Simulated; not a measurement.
Harmonic frequencies (cm⁻¹) at PBE0-D4/def2-TZVP from the program: 181, 280, 368, 684, 861, 952, 1036, 1046, 1065, 1160, 1269, 1361, 1410, 1744, 2598, 2702, 3116, 3543.

Each molecule was computed in one conformer, which needn't be the lowest.

**Question.** Which molecule is it?
A. `NB1CO1`
B. `OC1BN1`
C. `BOC=N`
D. `OB1CN1`

**Answer.** C.

Wall-clock times of runs on species here: PBE0-D4/def2-TZVP vibrational analysis (4 runs), 66 to 77 s each. They ran on 2 threads of Arm Neoverse V1 or Arm Neoverse V2. Shared hosts; development build.
